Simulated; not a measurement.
trans-Co(H2O)2(acac)2 (C₁₀H₁₈CoO₆), relaxed as a doublet with UKS r2SCAN-D4/def2-SVP, starting from the r2SCAN-D4/def2-SVP geometry of the neutral quartet. Force threshold 0.03 eV/Å.

The name describes the quartet; other states may take another shape. At r2SCAN-D4/def2-SVP a quartet of charge 0 lies 0.14 eV below the doublet, each at its own geometry.

Start:

| atom | x (Å) | y (Å) | z (Å) |
| --- | --- | --- | --- |
| Co1 | 0.000 | 0.000 | -0.001 |
| O2 | -1.079 | -0.626 | 1.821 |
| H3 | -0.603 | 0.007 | 2.384 |
| H4 | -0.559 | -1.441 | 1.911 |
| O5 | 1.079 | 0.626 | -1.822 |
| H6 | 0.559 | 1.441 | -1.912 |
| H7 | 0.603 | -0.007 | -2.384 |
| O8 | 1.207 | -1.558 | 0.379 |
| C9 | 2.432 | -1.470 | 0.714 |
| C10 | 3.247 | -2.729 | 0.557 |
| C11 | 3.045 | -0.306 | 1.226 |
| C12 | 2.361 | 0.902 | 1.481 |
| C13 | 3.106 | 2.057 | 2.102 |
| O14 | 1.128 | 1.103 | 1.241 |
| H15 | 4.281 | -2.621 | 0.913 |
| H16 | 2.755 | -3.552 | 1.100 |
| H17 | 3.257 | -3.018 | -0.506 |
| H18 | 4.104 | -0.358 | 1.485 |
| H19 | 4.148 | 1.816 | 2.352 |
| H20 | 2.576 | 2.388 | 3.010 |
| H21 | 3.088 | 2.910 | 1.402 |
| O22 | -1.208 | 1.558 | -0.377 |
| C23 | -2.433 | 1.469 | -0.710 |
| C24 | -3.251 | 2.726 | -0.548 |
| C25 | -3.045 | 0.306 | -1.224 |
| C26 | -2.360 | -0.900 | -1.484 |
| C27 | -3.103 | -2.055 | -2.111 |
| O28 | -1.126 | -1.101 | -1.244 |
| H29 | -4.284 | 2.618 | -0.904 |
| H30 | -3.261 | 3.009 | 0.518 |
| H31 | -2.759 | 3.553 | -1.086 |
| H32 | -4.105 | 0.357 | -1.482 |
| H33 | -4.147 | -1.816 | -2.351 |
| H34 | -3.074 | -2.914 | -1.421 |
| H35 | -2.577 | -2.372 | -3.026 |

| step | energy (eV) | largest force component (eV/Å) | SCF passes |
| --- | --- | --- | --- |
| 1 | -60542.7860 | 0.560 | 109 |
| 2 | -60542.8903 | 0.484 | 57 |
| 3 | -60542.9892 | 0.293 | 73 |
| 4 | -60543.0135 | 0.171 | 83 |
| 5 | -60543.0229 | 0.062 | 76 |
| 6 | -60543.0295 | 0.078 | 67 |
| 7 | -60543.0306 | 0.042 | 60 |
| 8 | -60543.0311 | 0.018 | 62 |

Force components are those of the run's own axes.

End:

```xyz
35

Co    0.0001    0.0002   -0.0002
O    -0.8637   -0.6866    1.9903
H    -0.3307   -0.0406    2.4784
H    -0.3092   -1.4819    1.9780
O     0.8638    0.6865   -1.9909
H     0.3081    1.4809   -1.9799
H     0.3319    0.0390   -2.4782
O     1.1837   -1.4726    0.1494
C     2.3609   -1.4403    0.6385
C     3.1319   -2.7304    0.5334
C     2.9505   -0.3161    1.2481
C     2.2919    0.9197    1.3981
C     2.9913    2.0677    2.0785
O     1.1059    1.1682    1.0015
H     4.1230   -2.6728    1.0020
H     2.5537   -3.5457    0.9967
H     3.2476   -2.9945   -0.5302
H     3.9688   -0.4092    1.6301
H     3.9893    1.7987    2.4484
H     2.3751    2.4324    2.9157
H     3.0810    2.9055    1.3683
O    -1.1837    1.4728   -0.1493
C    -2.3613    1.4402   -0.6375
C    -3.1330    2.7298   -0.5308
C    -2.9508    0.3160   -1.2474
C    -2.2917   -0.9193   -1.3985
C    -2.9903   -2.0667   -2.0808
O    -1.1055   -1.1677   -1.0021
H    -4.1235    2.6727   -1.0007
H    -3.2502    2.9915    0.5332
H    -2.5545    3.5463   -0.9915
H    -3.9693    0.4090   -1.6288
H    -3.9911   -1.7997   -2.4442
H    -3.0727   -2.9085   -1.3745
H    -2.3772   -2.4246   -2.9233
```

By distances, no bond broke or formed. The bond that changes most is Co1–O14, from 2.01 to 1.89 Å (atoms count from 1).

No frequencies were taken in this run, so the end may be a saddle point.

Hardware: 2 threads of AMD EPYC 7R13 on a shared host and a share (18 GiB) of an NVIDIA H100 80GB HBM3. Wall time 64 s.
